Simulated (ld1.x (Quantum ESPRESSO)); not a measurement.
## Zn (Z = 30) TM semilocal: all-electron and pseudo phase curves

```
Element                 : zinc (Zn)
Generator               : ld1.x (Quantum ESPRESSO) 7.5
Type                    : norm-conserving Troullier–Martins (semilocal form)
Functional              : PBE
Relativity              : scalar-relativistic
Frozen core             : [Ne]
Valence charge          : 20
Reference configuration : 3s2 3p6 3d10 4s2 4p0
Partial waves           : 3s (bound): rc 1.00 bohr; 3p (bound): rc 0.80 bohr; 4f channel at 0.05 Ry: rc 1.00 bohr; 3d (bound): rc 1.25 bohr
Local potential         : the d channel
Core correction         : none
```

Occupied shells without a wave of their own: 4s. They enter only through the test configuration that unscreens the potential.

The phase is arctan(r·u′/u) with u = r·R(r), unwrapped; energies in Ry, scanned from -11 to 5 Ry. A pole is an energy at which the radial function vanishes at the test radius. The pseudo phase is shifted by a multiple of π to meet the all-electron one at the reference energy, and phase errors are pseudo minus all-electron; the curves can meet again beyond the range given. Levels narrower than the energy grid can be missing from the lists of poles.

```
channel  radius (bohr)  reference energy (Ry)  poles, all-electron  poles, pseudo  unbroken range about the reference energy with phases within 0.05 rad  phase error 1 Ry above the reference energy (rad)
      s           1.36                  -9.50                -8.95          -8.95                                                             below -1.0                                             -0.001
      p           1.36                  -6.13                -5.37          -5.37                                                        the whole range                                             -0.000
      d           1.36                  -0.75                 0.52           0.59                                                              below 3.4                                             +0.010
      f           1.36                   0.05                 none           none                                                        the whole range                                             +0.000
```

The potential misses its own reference levels by up to 0.6 eV.

Phases in the p channel:

| E (Ry) | all-electron | pseudo |
| --- | --- | --- |
| -11.00 | 1.298 | 1.298 |
| -10.52 | 1.285 | 1.285 |
| -10.04 | 1.269 | 1.269 |
| -9.56 | 1.249 | 1.249 |
| -9.08 | 1.222 | 1.222 |
| -8.60 | 1.185 | 1.185 |
| -8.12 | 1.126 | 1.126 |
| -7.64 | 1.019 | 1.019 |
| -7.16 | 0.760 | 0.759 |
| -6.68 | -0.142 | -0.144 |
| -6.20 | -1.173 | -1.173 |
| -5.72 | -1.476 | -1.476 |
| -5.24 | -1.596 | -1.596 |
| -4.76 | -1.661 | -1.662 |
| -4.28 | -1.705 | -1.706 |
| -3.80 | -1.738 | -1.739 |
| -3.32 | -1.766 | -1.766 |
| -2.84 | -1.790 | -1.790 |
| -2.36 | -1.813 | -1.813 |
| -1.88 | -1.835 | -1.836 |
| -1.40 | -1.858 | -1.859 |
| -0.92 | -1.882 | -1.883 |
| -0.44 | -1.907 | -1.909 |
| 0.04 | -1.936 | -1.938 |
| 0.52 | -1.968 | -1.971 |
| 1.00 | -2.006 | -2.009 |
| 1.48 | -2.050 | -2.054 |
| 1.96 | -2.103 | -2.109 |
| 2.44 | -2.168 | -2.177 |
| 2.92 | -2.250 | -2.262 |
| 3.40 | -2.356 | -2.373 |
| 3.88 | -2.494 | -2.519 |
| 4.36 | -2.676 | -2.711 |
| 4.84 | -2.907 | -2.953 |

Cost: the calculation behind this needed 2.5 s on one thread (processor not recorded).
